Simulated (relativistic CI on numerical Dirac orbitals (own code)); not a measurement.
**Ra73+: what numerical and physical settings do to a radial Dirac CI calculation**

Reference input:

```
atom Ra  Z=88  charge=73  electrons=15
nucleus A=226  rms_radius_fm=5.7211
hamiltonian dirac-coulomb  breit=on  qed=on  c_scale=1
orbitals kli  potential=per-configuration
slater_scale 1
correlation none
mixing on
grid step=0.0125 r_max=2
scf mixing=0.4 start=green max_iterations=150 tolerance=2e-08 node_fill=0.05
configurations
  [Ne] 3s2 3p3
  [Ne] 3s2 3p2 3d
  [Ne] 3s 3p4
  [Ne] 3s2 3p 3d2
  [Ne] 3p5
end
```

Computed lowest total energy -18225.40389 Ha, first excitation 2322124.8 cm⁻¹, 40 SCF steps. Runs with settings changed; * marks those that are bad on purpose:

| Changed | Outcome | Lowest level | ΔE (Ha) | First excitation (cm⁻¹) | SCF steps | Message |
| --- | --- | --- | --- | --- | --- | --- |
| iteration limit 30, start potential thomas-fermi | converged | 3s2.3p3 2P°_3/2 | -6.61e-09 | 2322124.9 | 40 |  |
| SCF mixing 0.2, node fill of the KLI weights 0.5, iteration limit 20 | converged | 3s2.3p3 2P°_3/2 | -0.0621 | 2321756.3 | 45 |  |
| SCF tolerance 1e-10 | converged | 3s2.3p3 2P°_3/2 | -8.9e-09 | 2322124.9 | 50 |  |
| SCF mixing 0.1, grid step 0.03 | converged | 3s2.3p3 2P°_3/2 | 0.000292 | 2322124.3 | 48 |  |
| Slater scale 2 * | converged | 3s2.3p3 2P°_3/2 | -0.186 | 2262293.8 | 40 |  |
| charge 72 * | refused |  |  |  | 0 | configuration [Ne] 3s2 3p3 has 15 electrons, the ion has 16 |
